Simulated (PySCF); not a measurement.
A PySCF script (with the pyscf-properties extension) for the NMR shieldings of `Br[Si]1(Br)CCC[SiH2]O1`, C3H8Br2OSi2, on a GFN2-xTB geometry:

```python
import basis_set_exchange as bse
import numpy as np
from pyscf import gto, dft
from pyscf.prop import nmr

atoms = """
Br   -1.472046    2.334056    1.999261
Si   -1.154810    1.340930    0.055185
Br   -2.482420    2.250745   -1.450075
C    -1.371258   -0.529465    0.196414
C    -0.067261   -1.201962    0.635022
C     1.065771   -1.031954   -0.385140
Si    1.690804    0.759415   -0.522216
O     0.340728    1.693395   -0.410380
H    -1.683190   -0.945021   -0.765194
H    -2.158116   -0.776952    0.911767
H    -0.262304   -2.269058    0.779398
H     0.245381   -0.798512    1.603252
H     1.888600   -1.689699   -0.102201
H     0.713696   -1.387992   -1.357490
H     2.210809    1.110855   -1.833345
H     2.488016    1.150163    0.634329
"""
names = dict.fromkeys(["Br", "Si", "C", "O", "H"], "pcSseg-1")
basis = {el: gto.basis.parse(bse.get_basis(n, elements=[el], fmt="nwchem")) for el, n in names.items()}
mol = gto.M(atom=atoms, basis=basis, charge=0, verbose=0)
mf = dft.RKS(mol, xc="PBE0")
mf.grids.level = 2
mf.grids.alignment = dft.numint.BLKSIZE   # the property module wants whole blocks of grid points
mf.conv_tol = 1e-9
mf.kernel()

calc = nmr.RKS(mf)   # GIAO
C = mf.mo_coeff
Co = C[:, mf.mo_occ > 0]
resp = mf.gen_response(singlet=True, hermi=2)
def vind(x):   # induced exchange potential for any number of trial vectors
    d = np.einsum("pi,xij,qj->xpq", C, 2 * x.reshape(-1, C.shape[1], Co.shape[1]), Co, optimize=True)
    return np.einsum("xpq,pi,qj->xij", resp(d - d.transpose(0, 2, 1)), C, Co, optimize=True).ravel()
mo1, _ = nmr.rhf.solve_mo1(calc, with_cphf=vind)
sigma = calc.kernel(mo1)
for i, s in enumerate(sigma):   # ppm
    w = np.linalg.eigvalsh((s + s.T) / 2)
    print("%2d %-2s iso %8.1f  s11 %8.1f  s22 %8.1f  s33 %8.1f" % (i, mol.atom_pure_symbol(i), w.mean(), *w))
```

Q: What are the results?

A: 
```
 0 Br iso   2420.0  s11   2120.4  s22   2301.2  s33   2838.5
 1 Si iso    331.0  s11    323.3  s22    330.4  s33    339.2
 2 Br iso   2376.6  s11   2087.4  s22   2215.1  s33   2827.4
 3 C  iso    156.0  s11    146.3  s22    152.8  s33    168.8
 4 C  iso    165.1  s11    155.7  s22    169.1  s33    170.6
 5 C  iso    171.1  s11    159.4  s22    167.8  s33    186.2
 6 Si iso    360.8  s11    324.1  s22    363.3  s33    395.0
 7 O  iso    240.9  s11    194.9  s22    247.0  s33    280.9
 8 H  iso     30.4  s11     25.8  s22     30.4  s33     35.0
 9 H  iso     30.2  s11     26.1  s22     29.1  s33     35.3
10 H  iso     29.4  s11     23.0  s22     27.9  s33     37.5
11 H  iso     29.8  s11     25.8  s22     29.4  s33     34.1
12 H  iso     31.0  s11     26.1  s22     27.9  s33     39.0
13 H  iso     30.8  s11     27.1  s22     28.6  s33     36.6
14 H  iso     26.5  s11     22.3  s22     24.5  s33     32.6
15 H  iso     26.4  s11     22.3  s22     24.7  s33     32.3
```

These numbers come from an equivalent density-fitted implementation of the same equations, which agrees with the script to about 0.01 ppm for H and up to a few tenths of a ppm for heavy atoms, so last digits may differ.

Relativistic effects, spin–orbit coupling among them, are left out; they matter for Br and for the light atoms bonded to it.

Size and cost of the density-fitted run: 238 basis functions, 75 s wall time on 1 thread of an Arm Neoverse V1, shared host; peak memory 1.1 GiB.
